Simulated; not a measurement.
Hs I, configuration [Rn] 5f14 6d6 7s2 (the NIST ground configuration).

Calculated with a radial shooting solver on a logarithmic mesh with Libxc functionals: scalar-relativistic Kohn-Sham, LDA (Slater exchange, Perdew-Wang correlation), spin-polarised, spherical densities, point nucleus; open shells are filled with parallel spins first (spin-orbit coupling, left out, can overturn this in heavy ions); hard spherical wall at 1.5 bohr.

Energy parts (eV):
| part | energy |
|---|---|
| total | -1156913.18 |
| kinetic | 1517182.27 |
| electron-nucleus | -3093271.23 |
| Hartree | 436380.74 |
| exchange-correlation | -17204.96 |

Orbitals (lengths in bohr, moments of r in powers of bohr; <r^-3> diverges for s and p1/2; r(max) is where P^2 peaks):
| orbital | occ. | eigenvalue (eV) | r(max) | <r^-3> |
|---|---|---|---|---|
| 1s up | 1 | -174803.7 | 0.005750 | - |
| 1s down | 1 | -174803.7 | 0.005750 | - |
| 2s up | 1 | -34782.77 | 0.03665 | - |
| 2s down | 1 | -34782.00 | 0.03665 | - |
| 2p up | 3 | -26595.78 | 0.03349 | 97580 |
| 2p down | 3 | -26595.05 | 0.03349 | 97590 |
| 3s up | 1 | -9063.603 | 0.1056 | - |
| 3s down | 1 | -9063.152 | 0.1056 | - |
| 3p up | 3 | -6872.238 | 0.1134 | 25260 |
| 3p down | 3 | -6871.776 | 0.1134 | 25260 |
| 3d up | 5 | -5466.698 | 0.09366 | 2332 |
| 3d down | 5 | -5466.063 | 0.09366 | 2332 |
| 4s up | 1 | -2387.916 | 0.2344 | - |
| 4s down | 1 | -2387.195 | 0.2344 | - |
| 4p up | 3 | -1681.442 | 0.2604 | 7166 |
| 4p down | 3 | -1680.745 | 0.2604 | 7166 |
| 4d up | 5 | -1147.622 | 0.2632 | 618.9 |
| 4d down | 5 | -1146.830 | 0.2632 | 618.9 |
| 4f up | 7 | -634.8494 | 0.2227 | 144.3 |
| 4f down | 7 | -634.0774 | 0.2228 | 144.3 |
| 5s up | 1 | -465.7846 | 0.4725 | - |
| 5s down | 1 | -464.3021 | 0.4725 | - |
| 5p up | 3 | -240.3572 | 0.5417 | 1882 |
| 5p down | 3 | -238.9756 | 0.5419 | 1881 |
| 5d up | 5 | -56.9656 | 0.6057 | 135.7 |
| 5d down | 5 | -55.5632 | 0.6060 | 135.8 |
| 5f up | 7 | 113.6947 | 0.7080 | 22.51 |
| 5f down | 7 | 115.3805 | 0.7069 | 22.62 |
| 6s up | 1 | 47.4044 | 0.9470 | - |
| 6s down | 1 | 49.7954 | 0.9448 | - |
| 6p up | 3 | 134.2091 | 1.044 | 807.6 |
| 6p down | 3 | 137.0900 | 1.043 | 812.0 |
| 6d up | 5 | 232.6515 | 1.107 | 95.01 |
| 6d down | 1 | 235.6571 | 1.106 | 94.99 |
| 6f up | 0 | 352.0351 | 1.156 | 29.60 |
| 6f down | 0 | 354.8112 | 1.155 | 29.49 |
| 7s up | 1 | 407.2284 | 1.223 | - |
| 7s down | 1 | 409.3903 | 1.222 | - |
| 7p up | 0 | 529.3771 | 1.251 | 1365 |
| 7p down | 0 | 531.4317 | 1.251 | 1365 |
| 7d up | 0 | 647.1386 | 1.269 | 148.4 |
| 7d down | 0 | 649.1843 | 1.269 | 148.6 |

The highest occupied level is 7s down at 409.39 eV. The configuration is held as typed, so some empty levels lie below it. Summed over all electrons, <r^2> = 35.28 bohr^2, which gives a Langevin (diamagnetic) susceptibility term of -27.9 x 10^-6 cm^3/mol. The pressure on the wall is 283000 GPa.

The run behind this needed 0.4 s of wall time on one thread (processor not recorded).
